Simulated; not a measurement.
Reactions of BrFH3NSi, SMILES `N[SiH](F)Br`.

Gas-phase electronic energies from the program, PBE0-D4/def2-TZVP geometries. CBS: MP2 limit from def2 TZ/QZ plus the TZ coupled-cluster correction, frozen cores. This one scheme is used for every species. Functionals use def2-TZVPP. For Br outer-core shells are correlated without core-valence functions, which leaves a few kJ/mol of doubt a bond. Scalar relativity is left out up to krypton. Each species was taken in one conformer, which may not be the lowest.

```
                                                       reaction  r2SCAN-D4 (kcal/mol)  CCSD/CBS(def2) (kcal/mol)  PBE0-D4 (kcal/mol)  CCSD(T)/CBS(def2) (kcal/mol)
`N[SiH](F)Br` + `N[SiH](S)Cl` → `N[Si@H](F)S[Si@@H](N)Cl` + HBr                   7.2                        8.6                 6.7                           7.9
                  `N[SiH](F)Br` + `C=C` → `C=C[SiH](F)Br` + NH₃                  14.4                       14.8                13.6                          14.3
                 `N[SiH](F)Br` + `CNC` → `CN(C)[SiH](N)F` + HBr                   6.7                        6.5                 6.9                           6.2
                    `N[SiH](F)Br` + `CF` → `N[SiH](Br)CF` + H–F                  39.3                       39.5                36.8                          38.6
                   `N[SiH](F)Br` + `CBO` → `CBO[SiH](N)F` + HBr                  -1.5                       -2.4                -0.2                          -2.0
     `N[SiH](F)Br` + `C[SiH2]N` → `C[Si@H](N)[Si@@H](N)F` + HBr                  26.7                       28.1                24.7                          27.4
               `N[SiH](F)Br` + `N=CO` → `N[SiH](F)/N=C/O` + HBr                   7.6                        8.0                 8.2                           8.0
          `N[SiH](F)Br` + `F[SiH3]` → `F[SiH2][SiH](F)Br` + NH₃                  20.4                       22.0                18.4                          21.5
```

Largest T1 diagnostic: 0.014, for `N=CO`.

Wall-clock times of runs on species here (2 to 15 atoms): PBE0-D4/def2-TZVPP single point (20 runs), 0.15 to 12 s each on 2 to 4 threads, plus one NVIDIA H100 GPU for 4 of the runs; PBE0-D4/def2-TZVP vibrational analysis (14 runs), 1.2 s to 2 min each on 2 to 4 threads, plus one NVIDIA H100 GPU for one of the runs. They ran on various AMD EPYC and Arm Neoverse processors (where recorded). Some hosts and some GPUs were shared with other jobs. The program was a development build.
